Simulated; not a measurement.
All-electron atom: In III in [Kr] 4d10 5s1. Calculated with a radial shooting solver on a logarithmic mesh with Libxc functionals: scalar-relativistic Kohn-Sham, TASK exchange with Perdew-Wang LDA correlation, spin-polarised, spherical densities, finite nucleus; open shells are filled with parallel spins first (spin-orbit coupling, left out, can overturn this in heavy ions); meta-GGA in the generalised Kohn-Sham scheme; Fermi nuclear charge, rms radius 4.6156 fm.

Normalised radial functions P(r) = r R(r), r in bohr:

r,4s up
0.001185,0.0604
0.00158,0.0774
0.002108,0.0985
0.002789,0.1234
0.00372,0.1536
0.004961,0.1878
0.006617,0.2238
0.008826,0.2574
0.01177,0.2808
0.01558,0.2825
0.02077,0.2469
0.02771,0.1573
0.03695,0.0048
0.04929,-0.1958
0.06574,-0.3879
0.08768,-0.4671
0.116,-0.3277
0.1547,0.0622
0.2064,0.5271
0.2752,0.7044
0.3671,0.3136
0.4896,-0.4896
0.6479,-1.1421
0.8641,-1.2220
1.152,-0.8059
1.537,-0.3461
2.05,-0.0945
2.734,-0.0157
3.618,-0.0016
4.826,-0.0001
6.436,0.0000
8.584,0.0000

4s up: eigenvalue -142.01 eV, 3 radial nodes at r = 0.0372, 0.149, 0.414 bohr, <r> = 0.854 bohr, 90 % of the charge inside 1.24 bohr.

Empty levels of this run are not shown, since the potential may be unsettled where no density lies.

The run behind this took 0.25 s on one thread (processor not recorded).
